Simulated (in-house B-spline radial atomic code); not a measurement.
Settings and results of a run for the bismuth ion Bi⁸⁺. Method: scalar-relativistic (X2C) TPSS, spin-polarised, spherical fractional occupations, Fermi nucleus of rms radius 5.5211 fm. Calculated with a B-spline radial code for spherical atoms.

Command:
```bash
python run_scf.py task.json out
```
Settings (nuclear radius in fm, mass in u):
```
Z                83
configuration    [Xe] 4f14 5d7
hamiltonian      x2c
method           tpss,tpss
spin_polarised   True
nucleus          fermi
rms_radius       5.5211
atomic_mass      208.9804
speed_of_light   137.035999084
```

Output (hartree, bohr):
```
 radial grid: 66 intervals, B-splines of order 8, outer radius 16.6667 bohr

 iter        energy (Eh)    residual
    1      -21517.558093    1.27e-01
    2      -21517.562952    2.33e-03
    3      -21517.563006    5.77e-04
    4      -21517.563006    2.63e-04
    5      -21517.563006    3.40e-05
    6      -21517.563006    2.49e-06
    7      -21517.563006    5.48e-07

 total energy                    -21517.56301
 kinetic                           25166.7001
 electron-nucleus                 -54252.1591
 Hartree                            7966.7539
 exchange-correlation               -398.8579

 orbital      occ     eigenvalue          <r>       <r^2>       <1/r>       r_max
 1s up      1.000     -3324.2301    0.0149152 0.000316176     116.019    0.008642
 1s down    1.000     -3324.2305    0.0149152 0.000316176     116.019    0.008642
 2s up      1.000      -600.7244    0.0655598  0.00515781      27.396     0.05598
 2s down    1.000      -600.7105    0.0655591  0.00515772     27.3965     0.05598
 2p up      3.000      -517.2838    0.0598394  0.00439833     21.6285     0.04617
 2p down    3.000      -517.2722    0.0598386  0.00439822     21.6288     0.04616
 3s up      1.000      -148.4220     0.170929   0.0335731     9.79376      0.1586
 3s down    1.000      -148.4178     0.170926   0.0335712     9.79376      0.1586
 3p up      3.000      -124.4167     0.172698   0.0347066     8.27988      0.1584
 3p down    3.000      -124.4111     0.172693   0.0347042     8.27992      0.1584
 3d up      5.000       -99.0251     0.157432   0.0290103      7.6133      0.1294
 3d down    5.000       -99.0137     0.157434   0.0290103     7.61313      0.1294
 4s up      1.000       -37.4647      0.37692    0.160481     4.09147      0.3564
 4s down    1.000       -37.4515     0.376999    0.160541     4.08993      0.3564
 4p up      3.000       -29.5390      0.40111    0.182946     3.53346      0.3752
 4p down    3.000       -29.5278      0.40116    0.182972     3.53235      0.3753
 4d up      5.000       -20.1207     0.422276    0.205786     3.14018      0.3817
 4d down    5.000       -20.1070     0.422191     0.20565     3.14009      0.3818
 5s up      1.000       -10.0456     0.824632    0.759674     1.70382      0.7708
 5s down    1.000        -9.9583     0.821719    0.754669     1.71353      0.7682
 5p up      3.000        -7.7604     0.923369    0.955414      1.4541      0.8525
 5p down    3.000        -7.6545     0.920953    0.951211     1.46093      0.8495
 4f up      7.000        -9.9290      0.44003    0.230795     2.74863       0.342
 4f down    7.000        -9.9096     0.439176    0.229665     2.75175       0.342
 5d up      5.000        -5.0275      1.11152     1.39629     1.17288      0.9945
 5d down    2.000        -4.9131      1.11426     1.40543     1.17217      0.9943
```


One-electron X2C: radii and densities carry no picture-change correction, so inner-shell <1/r> comes out high (for 1s by about 2 % at Z = 33, 5 % at 54, 10 % at 75, 30 % at 118) and <r> low.

Time and hardware: the calculation behind this took 0.2 s on one thread (processor not recorded).
